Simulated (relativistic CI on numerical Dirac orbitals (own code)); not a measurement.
# Line list: Electric-dipole lines, No IV

Calculated at this level of theory: Dirac-Coulomb-Breit CI, KLI orbitals optimised for each configuration, QED by a radiative potential, valence Slater integrals scaled by 0.85, P86 correlation estimate, and configurations built on the next ion tied to the tabulated ionisation energy (semi-empirical) (own radial code, finite nucleus).

CI space (outside the closed core [Xe] 4f14 5d10 6s2): 5f¹³6p⁶, 5f¹²6p⁶6d, 5f¹²6p⁶7s, 5f¹²6p⁶7p, 5f¹²6p⁶7d, 5f¹²6p⁶8s, 5f¹²6p⁶6f, 5f¹²6p⁶7f, 5f¹¹6p⁶6d², 5f¹³6p⁵6d, 5f¹²6p⁶5g, 5f¹⁴6p⁵, 5f¹¹6p⁶6d7s, 5f¹³6p⁵6f, 5f¹²6p⁶8p, 5f¹³6p⁴6d², 5f¹¹6p⁶7s², 5f¹³6p⁵7s, 5f¹²6p⁶8d, 5f¹¹6p⁶6d7p, 5f¹²6p⁶8f, 5f¹¹6p⁶7s7p, 5f¹³6p⁵7p, 5f¹⁴6p⁴6d. Levels of other configurations are missing.

```
λ vac (nm)                    Lower                    Upper   A (s⁻¹)  log gf  S velocity/length
    84.600       5f¹³6p⁶ ²F°7/2 [1]     5f¹²6p⁶6d ²F7/2 [73]  1.26e+09    0.03               0.59
    85.333       5f¹³6p⁶ ²F°5/2 [2]    5f¹²6p⁶6d ²G7/2 [113]  8.82e+08   -0.11               0.53
    141.39    5f¹²6p⁶6d ⁴G11/2 [10]  5f¹²6p⁶7p ⁴H°13/2 [145]  3.64e+08    0.18               0.88
    141.57     5f¹²6p⁶6d ⁴H13/2 [8]  5f¹²6p⁶7p ⁴I°15/2 [140]  7.94e+08    0.58               0.94
    143.35    5f¹²6p⁶7s ⁴H13/2 [12]  5f¹²6p⁶7p ⁴H°13/2 [145]  5.24e+08    0.35               0.91
    144.07    5f¹²6p⁶7s ⁴H13/2 [12]  5f¹²6p⁶7p ²H°11/2 [143]  4.96e+08    0.27               0.83
    144.16     5f¹²6p⁶7s ⁴F9/2 [15]  5f¹²6p⁶7p ⁴G°11/2 [149]  1.27e+09    0.68               0.96
    145.00     5f¹²6p⁶7s ⁴F9/2 [15]   5f¹²6p⁶7p ²G°9/2 [148]  7.04e+08    0.35               0.93
    145.82    5f¹²6p⁶6d ⁴K17/2 [11]  5f¹²6p⁶7p ⁴I°15/2 [140]  7.77e+08    0.60               0.76
    146.59    5f¹²6p⁶7s ²H11/2 [13]  5f¹²6p⁶7p ²H°11/2 [143]  5.07e+08    0.29               0.93
    147.01    5f¹²6p⁶7s ⁴H13/2 [12]  5f¹²6p⁶7p ⁴I°15/2 [140]  7.33e+08    0.58               1.00
    148.31    5f¹²6p⁶7s ²H11/2 [13]   5f¹²6p⁶7p ²G°9/2 [141]  8.93e+08    0.47               0.85
    152.24    5f¹²6p⁶6d ⁴I15/2 [16]  5f¹²6p⁶7p ⁴H°13/2 [145]  4.79e+08    0.37               0.71
    171.74      5f¹²6p⁶6d ⁴F9/2 [3]  5f¹²6p⁶7p ⁴G°11/2 [119]  3.14e+08    0.22               0.83
    173.57  5f¹²6p⁶7p ⁴I°15/2 [140]   5f¹²6p⁶7d ⁴K17/2 [293]  1.71e+09    1.14               0.85
    185.33     5f¹²6p⁶6d ²K15/2 [4]  5f¹²6p⁶7p ²I°13/2 [121]  3.78e+08    0.44               0.68
    199.34     5f¹²6p⁶6d ⁴H13/2 [8]  5f¹²6p⁶7p ⁴G°11/2 [119]  4.24e+08    0.48               0.75
    207.46    5f¹²6p⁶7s ⁴H13/2 [12]  5f¹²6p⁶7p ²I°13/2 [121]  3.17e+08    0.46               0.82
    208.45     5f¹²6p⁶7s ⁴F9/2 [15]   5f¹²6p⁶7p ²F°7/2 [126]  4.02e+08    0.32               0.81
    212.73    5f¹²6p⁶7s ²H11/2 [13]  5f¹²6p⁶7p ²I°13/2 [121]  2.45e+08    0.37               0.97
```

Terms are leading LS components. Brackets give the number of a level in order of energy, since labels repeat. The list gives strong lines, with weight on those to low levels, without configurations that were not tied to measured data, among the lowest 300 of 7734 levels, so that lines to higher ones, which can be the strongest, are missing, and without lines across small gaps between configurations, and without 32 lines that miss the measured interval by over 3.5 %, start from a term whose rates miss tabulated ones by over 60 %, have gauges far apart or, lacking measured levels, span too small a gap for the errors found; lines with a level outside our table were not tested and can miss by more. Levels whose partners in the same complex of configurations lie outside the list can be far off, and so can their lines. Rates are taken at the computed energies, electric ones in the length gauge. A velocity-to-length ratio far from 1 marks an uncertain rate.

Configurations that consist of the next ion and one excited electron were tied to the tabulated ionisation energy; Rydberg ones are usually within 1,000 to 3,000 cm⁻¹ and the lowest ones within about 6,000 (9,000 in d shells), while levels on excited terms of the next ion carry the error of that term, and the other configurations can be misplaced by 10,000 cm⁻¹ or more. Rates follow the energies as ν³ (E1, M1) or ν⁵ (E2), so rates, branching and lifetimes can be off by large factors. The fine structure of a lone outer electron comes out too small, for d and f at times inverted, and misplaced configurations move strength between like terms.

LS names give the leading component of a level, which can be under half, so a name can repeat, a term be missing and a line seem to break the LS rules.

The calculation behind this needed 26 s on one thread (processor not recorded).
